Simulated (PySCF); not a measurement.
Someone meant to run PySCF with M06L/6-31G* on F4Se, triplet, geometry from GFN2-xTB (a higher spin typed on purpose: for a closed-shell molecule this is an excited state).

PySCF was given this input:
```python
from pyscf import gto, scf, dft

mol = gto.M(
    atom='''
Se
F  1 1.885258
F  1 1.885258 2 90.000000
F  1 1.885258 3 90.000000 2 -180.000000
F  1 1.885258 2 90.000000 3 180.000000
''',
    basis='6-31g*',
    spin=2,
    verbose=3,
)

mf = dft.UKS(mol)
mf0 = mf
mf = mf0.density_fit(auxbasis='def2-universal-jkfit')
mf0.xc = 'm06l'
mf.kernel()
```

It wrote (shortened):

```
converged SCF energy = -2794.53560570145  <S^2> = 2.0015584  2S+1 = 3.0010387
```

Task: Find the mistake and give the fix.

Result: xc was set on the first object after density_fit() had made a second one. The run ends without an error, but with the wrong result: -2794.53561 Eh against -2800.34893 Eh for the correct input (5.81 Eh). Signs: functional in use LDA,VWN in place of m06l; <S^2> 2.00 in place of 2.01. Mend: set xc ahead of density_fit(), or drop density_fit() and set xc on the one object, as the correct input does (its energy above is without density fitting):
```diff
 mf = dft.UKS(mol)
-mf0 = mf
-mf = mf0.density_fit(auxbasis='def2-universal-jkfit')
-mf0.xc = 'm06l'
+mf.xc = 'm06l'
 mf.kernel()
```
